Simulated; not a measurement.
Results of a calculation; reference values are marked as such.
Dispersion coefficients C6 (hartree bohr^6) between ground-configuration atoms and ions, from the Casimir-Polder integral (3/pi) of alpha_A(iw) alpha_B(iw). Code: a radial shooting solver on a logarithmic mesh with Libxc functionals. Model: scalar-relativistic Kohn-Sham, LB94 model potential, spin-unpolarised, spherical densities, finite nucleus; Fermi nuclear charge, rms radius of each element as measured or else 0.836 A^(1/3) + 0.57 fm. Response by self-consistent Sternheimer equations with the Hartree and adiabatic LDA kernel, the relativistic mass of each level held fixed and spin-orbit coupling left out. For heavy and open-shell atoms this level of theory can miss by tens of per cent.

| C6 | Pt | Au+ | Hg2+ | Tl3+ | Pb4+ | Bi5+ | At7+ | Rn8+ |
|---|---|---|---|---|---|---|---|---|
| Pt | 277.1 |  |  |  |  |  |  |  |
| Au+ | 155.5 | 93.25 |  |  |  |  |  |  |
| Hg2+ | 109.5 | 67.97 | 50.48 |  |  |  |  |  |
| Tl3+ | 81.85 | 52.07 | 39.23 | 30.82 |  |  |  |  |
| Pb4+ | 63.72 | 41.31 | 31.46 | 24.94 | 20.33 |  |  |  |
| Bi5+ | 51.12 | 33.63 | 25.84 | 20.63 | 16.92 | 14.15 |  |  |
| At7+ | 35.11 | 23.59 | 18.36 | 14.83 | 12.27 | 10.35 | 7.675 |  |
| Rn8+ | 29.80 | 20.18 | 15.79 | 12.81 | 10.64 | 9.005 | 6.713 | 5.885 |

Static polarisabilities (bohr^3): Pt ([Xe] 4f14 5d9 6s1) 30.23, Au+ ([Xe] 4f14 5d10) 12.61, Hg2+ ([Xe] 4f14 5d10) 7.703, Tl3+ ([Xe] 4f14 5d10) 5.243, Pb4+ ([Xe] 4f14 5d10) 3.820, Bi5+ ([Xe] 4f14 5d10) 2.917, At7+ ([Xe] 4f14 5d10) 1.869, Rn8+ ([Xe] 4f14 5d10) 1.548. The combination rule 2 Ca Cb / ((alpha_b/alpha_a) Ca + (alpha_a/alpha_b) Cb) gives 45.24 for Bi5+-Pt, against 51.12 from the integral.

Timing: 8 timed runs behind this took 0.6 to 0.72 s of wall time each (median 0.63 s), on one thread (processor not recorded).
